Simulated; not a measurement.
Consider the cleavage of the Si–B bond: `C[SiH2]B1N[SiH2]1` + `OB(O)[TeH]` → `C[SiH2][Te]B(O)O` + `B1N[SiH2]1`.

Gas-phase electronic energies from the program, PBE0-D4/def2-TZVP geometries. CCSD(T)/CBS adds triple-zeta CCSD(T) − MP2 to the extrapolated MP2 energy (def2 sets, frozen cores). DFT in def2-TZVPP. def2 core potentials past Kr. For Te outer-core shells are correlated without core-valence functions, which leaves a few kJ/mol of doubt a bond. One conformer a species, not always the lowest.

| level | ΔE (kJ/mol) | difference from CCSD(T)/CBS |
| --- | --- | --- |
| PBE0-D4 | -71.2 | 5.8 |
| B2PLYP | -72.6 | 4.4 |
| PBE0 | -68.9 | 8.1 |
| HF/def2-TZVPP | -78.0 | -1.0 |
| CCSD/def2-TZVPP | -70.7 | 6.3 |
| CCSD(T)/def2-TZVPP | -70.3 | 6.7 |
| HF/def2-QZVPP | -78.2 | -1.2 |
| MP2/def2-QZVPP | -87.1 | -10.1 |
| SCS-MP2/def2-QZVPP | -82.1 | -5.1 |
| MP2/CBS(def2) | -89.9 | -12.9 |
| CCSD(T)/CBS | -77.0 | 0 |

Largest T1 diagnostic among the species: 0.014.

From PBE to PBE0 (25 % exact exchange), in def2-TZVPP and without D4, ΔE moves by −5.7 kJ/mol. The D4 term adds −4.7 kJ/mol with B3LYP and −2.3 kJ/mol with PBE0; it sums over pairs of atoms, weighted by their polarisabilities, and B3LYP, whose exchange is more repulsive, gets the larger term.

B3LYP here is the variant with VWN-RPA as its local correlation; programs differ in this.

CCSD(T)/CBS has its own doubt, a few kJ/mol and more with outer-core shells, so smaller differences from it don't rank the levels.

Wall times of runs on species here (7 to 13 atoms): PBE0-D4/def2-TZVPP single point (4 runs), 1.8 to 4 s each on 2 to 4 threads, plus one NVIDIA H100 GPU for one of the runs; PBE0-D4/def2-TZVP vibrational analysis (2 runs), 46 to 92 s each on 2 threads. They ran on AMD EPYC 7R13 or Arm Neoverse V1 (where recorded). Some hosts and some GPUs were shared with other jobs. The program was a development build.
